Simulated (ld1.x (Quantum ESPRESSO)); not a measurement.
## nickel (Ni): excitation energies, all-electron against PAW

ld1.x (Quantum ESPRESSO) 7.5 input, shortened:

```
&input
   title='Ni', zed=28., rel=1, dft='PBE', iswitch=3,
   config='[Ar] 3d9 4s1 4p0 4f-2'
 /
 &inputp
   pseudotype=3, lpaw=.true., tm=.true., lloc=-1, rcloc=0.85,
   nlcc=.false.,
   which_augfun='PSQ', rmatch_augfun_nc=.true.
 /
8
3S  1  0   2.00   0.00  1.00  1.05  0.0
4S  2  0   1.00   0.00  1.00  1.05  0.0
3P  2  1   6.00   0.00  1.20  1.30  0.0
4P  3  1   0.00   0.00  1.20  1.30  0.0
3D  3  2   9.00   0.00  1.05  1.15  0.0
3D  3  2   0.00   1.05  1.05  1.15  0.0
4F  4  3  -2.00   0.10  1.05  1.25  0.0
4F  4  3  -2.00   2.00  1.05  1.25  0.0
 &test
   configts(1)='3s2 3p6 3d9 4s1 4p0'
 /
```

Energies are relative to the spin-unpolarised reference configuration 3s2 3p6 3d9 4s1 4p0; without spin polarisation the order of configurations can differ from experiment.

Its overlap operator is not positive definite in a basis up to 400 Ry (lowest eigenvalue p -0.73, f -6.89), so the file is unfit for use: the generalised eigenproblem breaks down once the basis is large enough, and its test numbers describe a broken file.

```
valence configuration  charge  ΔE all-electron (eV)  error AE − PS (meV)
  3s2 3p6 3d8 4s2 4p0       0                 1.595                 +8.6
  3s2 3p6 3d8 4s1 4p0      +1                10.918                 +5.2
  3s2 3p6 3d8 4s0 4p0      +2                28.269                 +1.1
  3s2 3p6 3d7 4s2 4p0      +1                17.715                  +50
  3s2 3p6 3d6 4s0 4p0      +4               123.292                 +152
  3s2 3p5 3d8 4s2 4p0      +1                81.119                  +32
3s2 3p6 3d8 4s1.5 4p0    +0.5                 5.313                 +7.0
```

Levels in the configuration 3s2 3p6 3d8 4s1 4p0:

```
level  all-electron (eV)  pseudo (eV)
   3s           -120.168     -120.140
   3p            -80.511      -80.486
   3d            -17.924      -17.908
   4s            -13.184      -13.186
```

The ghost test of this file was not conclusive.

Run time: the run behind this needed 2.3 s of wall time on one thread (processor not recorded).
